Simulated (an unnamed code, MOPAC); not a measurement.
drum (HSn)5(isopropylSn)O6(HCO2)6, neutral singlet in the gas phase. In the def2 sets core potentials replace the inner electrons of Sn.

Cartesian coordinates (Å):
```xyz
51

Sn     1.9131    -0.0851     0.3649
O      0.6304     1.6301     0.1694
Sn    -1.4381     1.8907     0.5668
O     -2.2980    -0.0504     0.3781
Sn    -1.4902    -2.0112     0.5812
O      0.5883    -1.7727     0.2001
O      1.4635    -0.0968    -1.7254
Sn     0.6418     1.8573    -1.9499
O     -1.4409     1.6208    -1.5546
Sn    -2.7420    -0.0528    -1.7185
O     -1.4736    -1.7538    -1.5410
Sn     0.6065    -2.0349    -1.9218
O      3.6004     1.3005    -0.1421
O      2.7213     2.5937    -1.8082
C      3.6368     2.2069    -1.0226
H      4.6138     2.7461    -1.1265
O      0.2925     4.0215    -1.6242
O     -1.0731     4.0461     0.2101
C     -0.3864     4.5770    -0.7120
H     -0.3790     5.6973    -0.7209
O     -3.5086     2.6519     0.4004
O     -4.3802     1.3732    -1.2823
C     -4.4123     2.2877    -0.4083
H     -5.3756     2.8552    -0.3398
O     -4.4153    -1.4364    -1.2910
O     -3.5764    -2.7347     0.3919
C     -4.4689    -2.3533    -0.4198
H     -5.4432    -2.9029    -0.3593
O     -1.1577    -4.1762     0.2410
O      0.2168    -4.1897    -1.5849
C     -0.4781    -4.7271    -0.6739
H     -0.4941    -5.8473    -0.6776
O      2.6673    -2.8186    -1.7433
O      3.5511    -1.5462    -0.0637
C      3.5752    -2.4623    -0.9350
H      4.5313    -3.0426    -1.0045
H     -1.4167     2.0735     2.2769
H     -1.5143    -2.2109     2.2864
H      0.6209     2.0159    -3.6603
H     -3.0694    -0.0528    -3.4051
H      0.5961    -2.2162    -3.6303
C      2.3161    -0.0085     2.5150
C      2.6211     1.4258     2.9362
C      1.1560    -0.6410     3.2782
H      3.2231    -0.6439     2.5936
H      2.8645     1.4580     4.0211
H      1.7511     2.0938     2.7689
H      3.4814     1.8462     2.3803
H      0.2131    -0.0659     3.1509
H      0.9647    -1.6864     2.9665
H      1.3739    -0.6486     4.3688
```
Charge 0, multiplicity 1.

All levels are single points at this geometry (PBE-D3(BJ)/def2-SVP); Pople sets use spherical d functions. Orbital energies aren't observables, and empty levels follow the basis.

```tsv
level	HOMO (eV)	LUMO (eV)	gap (eV)	dipole (D)	vertical IE, Delta-SCF (eV)
CAM-B3LYP-D3(BJ)/def2-SVP in the unnamed code	-8.82	-0.70	8.12	1.50	–
PBE-D3(BJ)/def2-SVP in the unnamed code	-6.34	-2.51	3.83	1.64	–
PBE0-D3(BJ)/def2-SVP in the unnamed code	-7.58	-1.73	5.85	1.56	–
AM1 in MOPAC	-8.26	0.33	8.59	0.59	–
PM3 in MOPAC	-9.86	-1.68	8.17	1.38	–
PM6 in MOPAC	-9.47	-1.06	8.40	0.74	–
PM7 in MOPAC	-7.99	1.44	9.43	0.42	–
```

The unnamed code is a program for electronic structure.
